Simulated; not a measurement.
Cm67+, 29 electrons, occupied as [Ar] 3d10 4s1. Calculated with a radial shooting solver on a logarithmic mesh with Libxc functionals: scalar-relativistic Kohn-Sham, r2SCAN, spin-polarised, spherical densities, finite nucleus; open shells are filled with parallel spins first (spin-orbit coupling, left out, can overturn this in heavy ions); meta-GGA in the generalised Kohn-Sham scheme; Fermi nuclear charge, rms radius 5.8153 fm.

Normalised radial functions P(r) = r R(r), r in bohr:

```
   r/bohr * 3d up (the largest magnitude, 2.89, reaches the edge; | marks zero)
0.0005213 *
0.0006575 *
0.0008358 *
 0.001054 *
 0.001329 *
 0.001676 *
 0.002131 *
 0.002688 *
 0.003389 *
 0.004274 *
 0.005434 *
 0.006853 *
 0.008642 |*
  0.01099 |*
  0.01385 | *
  0.01747 |   *
  0.02204 |      *
  0.02801 |          *
  0.03533 |                *
  0.04455 |                         *
  0.05618 |                                   *
  0.07142 |                                             *
  0.09007 |                                                     *
   0.1136 |                                                      *
   0.1433 |                                                *
   0.1821 |                                  *
   0.2297 |                   *
   0.2896 |       *
   0.3682 | *
   0.4643 *
   0.5856 *
   0.7385 *
```

3d up: eigenvalue -8187.2 eV, 0 radial nodes, <r> = 0.127 bohr, 90 % of the charge inside 0.195 bohr.

Cost: the run behind this took 0.14 s of wall time on one thread (processor not recorded).
